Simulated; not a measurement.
Species: the arsenic ion As4+. Configuration: [Ar] 3d10 4s0.5 4d0.5 (fractional occupations, a model configuration).

All-electron calculation, Dirac Kohn-Sham, PBE, spin-unpolarised, spherical densities, point nucleus; open shells fill j = l - 1/2 first. Program: a radial shooting solver on a logarithmic mesh with Libxc functionals.

Energy parts (eV):
total: -61402.753
kinetic: 62790.939
electron-nucleus: -146699.560
Hartree: 24745.959
exchange-correlation: -2240.090

Orbitals (lengths in bohr, moments of r in powers of bohr; <r^-3> diverges for s and p1/2):
| orbital | occ. | eigenvalue (eV) | <r^2> | <r^4> | <r> | <r^-3> |
|---|---|---|---|---|---|---|
| 1s1/2 | 2 | -11769.96 | 0.002786 | 0.00001999 | 0.04549 | - |
| 2s1/2 | 2 | -1539.006 | 0.04841 | 0.004066 | 0.2025 | - |
| 2p1/2 | 2 | -1380.730 | 0.03745 | 0.002834 | 0.1746 | - |
| 2p3/2 | 4 | -1344.148 | 0.03892 | 0.003039 | 0.1783 | 1065 |
| 3s1/2 | 2 | -242.8093 | 0.4113 | 0.2707 | 0.5975 | - |
| 3p1/2 | 2 | -189.5598 | 0.4349 | 0.3235 | 0.6086 | - |
| 3p3/2 | 4 | -184.5230 | 0.4497 | 0.3458 | 0.6190 | 147.8 |
| 3d3/2 | 4 | -93.2619 | 0.5485 | 0.6632 | 0.6627 | 17.57 |
| 3d5/2 | 6 | -92.5200 | 0.5554 | 0.6797 | 0.6670 | 17.06 |
| 4s1/2 | 0.5 | -58.3682 | 3.130 | 14.61 | 1.666 | - |
| 4d3/2 | 0.5 | -28.5568 | 7.224 | 80.11 | 2.517 | 1.564 |
| 4d5/2 | 0 | -28.4912 | 7.262 | 80.92 | 2.524 | 1.532 |

The highest occupied level is 4d3/2 at -28.557 eV. The density falls to 0.001 e/bohr^3 at r = 3.31 bohr.

Cost: the calculation behind this took 0.11 s (wall time) on one thread (processor not recorded).
